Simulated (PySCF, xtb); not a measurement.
In2(mu-Cl)2(Me)4 (C4H12Cl2In2), SMILES [CH3][In]([CH3])[Cl].[CH3][In]([CH3])[Cl] (of the two monomers; the molecule is their bridged dimer), neutral, multiplicity 1.

GFN2-xTB in xtb at its own geometry gives an orbital gap of 3.90 eV and a dipole moment of 0.03 D.

The structure is a stationary point at B3LYP-D3(BJ)/def2-SVP. The isomer is the one that the SMILES or the coordinates give; other isomers of the formula were not compared. The def2 effective core potentials stand for the cores of In; spin–orbit coupling is left out.

**Question.** What does PySCF with ωB97X/def2-SVP give? (Estimate from the structure and the level; the computed values follow.)

**Answer.** gap 11.27 eV (levels -9.67 and 1.60 eV), dipole 0.60 D.
